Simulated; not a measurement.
Results of a calculation; reference values are marked as such.
All-electron atom: neutral mendelevium in [Rn] 5f13 7s2 (the NIST ground configuration). Code: a radial shooting solver on a logarithmic mesh with Libxc functionals. Model: Dirac Kohn-Sham, LDA (Slater exchange, VWN5 correlation), spin-unpolarised, spherical densities, finite nucleus; open shells fill j = l - 1/2 first; Fermi nuclear charge, rms radius 5.89 fm (estimated from 0.836 A^(1/3) + 0.57 fm).

Radial electron density D(r) = 4 pi r^2 rho(r):

r (bohr)   D(r) (e/bohr)
0.0005825          19.88
0.0008021          29.69
0.001105           43.42
0.001533           62.39
0.002112           85.85
0.002908           112.9
0.004005           139.8
0.005515           160.0
0.007595           166.3
0.01054            156.8
0.01452            144.4
0.02               151.6
0.02754            182.7
0.03792            199.6
0.05222            175.1
0.07192            167.3
0.09984            197.9
0.1375             163.7
0.1893             130.8
0.2607             148.3
0.3591             91.15
0.4945             54.09
0.6865             48.65
0.9453             29.65
1.302              15.95
1.793              6.760
2.469              2.211
3.4               0.9011
4.72              0.3713
6.5              0.08440
8.951           0.007389
12.33          0.0001915

D(r) has 4 maxima, at r = 0.00730, 0.0367, 0.104, 0.251 bohr, and minima at 0.0157, 0.0643, 0.180 bohr, inside which lie 2.13, 10.76, 30.26 electrons.

Timing: the calculation behind this took 0.28 s of wall time on one thread of Arm Neoverse N1. The host was shared, so the time is rough.
